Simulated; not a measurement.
Isolated molecules relaxed with PBE0-D4/def2-TZVP; ΔE leaves out vibrations. CCSD(T)/CBS is the MP2 limit (def2-TZVPP, def2-QZVPP) plus CCSD(T) − MP2 in def2-TZVPP, frozen cores. This one scheme is used for every species. DFT in def2-TZVPP. B3LYP here is the variant with VWN-RPA as its local correlation; programs differ in this. For Ge outer-core shells are correlated without core-valence functions, which leaves a few kJ/mol of doubt a bond. Scalar relativity is left out up to krypton. Each species was taken in one conformer, which may not be the lowest.

Reaction (ligand exchange at a B–N bond): `NB(F)[CH2][GeH3]` + H₂S → `FB(S)[CH2][GeH3]` + NH₃

```
             level  ΔE (kJ/mol)  difference from CCSD(T)/CBS
            PBE-D4         38.5                         -6.1
         r2SCAN-D4         42.5                         -2.1
           PBE0-D4         42.6                         -2.0
          B3LYP-D4         47.3                          2.7
           ωB97X-V         46.6                          2.0
           ωB97M-V         48.0                          3.4
            B2PLYP         47.9                          3.3
               PBE         40.5                         -4.1
            r2SCAN         42.9                         -1.7
              PBE0         44.4                         -0.2
             B3LYP         50.8                          6.2
     HF/def2-TZVPP         59.2                         14.6
    MP2/def2-TZVPP         42.3                         -2.3
SCS-MP2/def2-TZVPP         45.9                          1.3
   CCSD/def2-TZVPP         49.5                          4.9
CCSD(T)/def2-TZVPP         45.9                          1.3
     HF/def2-QZVPP         59.7                         15.1
    MP2/def2-QZVPP         41.7                         -2.9
SCS-MP2/def2-QZVPP         45.4                          0.8
      HF/CBS(def2)         59.8                         15.2
     MP2/CBS(def2)         40.9                         -3.7
    CCSD/CBS(def2)         48.1                          3.5
       CCSD(T)/CBS         44.6                            0
```

Largest T1 diagnostic among the species: 0.012.

From PBE to PBE0 (25 % exact exchange), in def2-TZVPP and without D4, ΔE moves by +3.9 kJ/mol. The D4 term adds −3.5 kJ/mol with B3LYP and −1.8 kJ/mol with PBE0; it sums over pairs of atoms, weighted by their polarisabilities, and B3LYP, whose exchange is more repulsive, gets the larger term.

CCSD(T)/CBS has its own doubt, a few kJ/mol and more with outer-core shells, so smaller differences from it don't rank the levels.

Wall times of runs on species here (3 to 12 atoms): B97M-V/def2-TZVPP single point (2 runs), 0.55 to 1.2 s each on 2 threads; PBE0-D4/def2-TZVPP single point (4 runs), 0.25 to 7 s each on 2 to 4 threads; B3LYP-D4/def2-TZVPP single point (4 runs), 0.25 to 11 s each on 2 to 4 threads; CCSD(T)/def2-QZVPP single point (2 runs), 8 to 10 s each on 2 threads; PBE0-D4/def2-TZVP relaxation (4 runs), 0.6 s to 1.8 min each on 2 to 4 threads; CCSD(T)/def2-TZVPP single point (4 runs), 0.3 s to 8.9 min each on 2 to 4 threads. They ran on various AMD EPYC and Arm Neoverse processors (where recorded). Some hosts were shared, and the program was a development build.
